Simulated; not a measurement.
Problem. Charge is removed step by step from the 7s1/2 level of the bohrium ion Bh2+, starting from [Rn] 5f14 6d4 7s1. Method: Dirac Kohn-Sham, PBE, spin-unpolarised, spherical densities, finite nucleus; open shells are shared between the two j in proportion to 2j + 1; Fermi nuclear charge, rms radius 5.97 fm (estimated from 0.836 A^(1/3) + 0.57 fm); computed with a radial shooting solver on a logarithmic mesh with Libxc functionals. At the starting occupation the eigenvalue is -22.774 eV. Estimate the energy to remove one whole electron from this level, the eigenvalue at the end, and how far E(n) bends from a straight line.

Solution. Delta-SCF 26.889 eV; final eigenvalue -31.079 eV; the deviation from the straight line is -1.038 eV at 0.5 electron removed, the largest on the grid computed. Slater's transition state (half an electron removed) gives 26.870 eV. Integrating minus the eigenvalue over the occupation (Janak's theorem) gives 26.889 eV. The mean slope of the eigenvalue, de/dn, is 8.30 eV per electron. Ionisation energy of Bh2+ in the NIST Atomic Spectra Database: 26.7 eV (semi-empirical).

Beside tabulated values, note that spin-unpolarised runs miss the spin-polarisation part of the exchange energy of open shells.

Cost: 11 timed runs behind this took 0.2 to 0.26 s of wall time each (median 0.23 s), on one thread (processor not recorded).
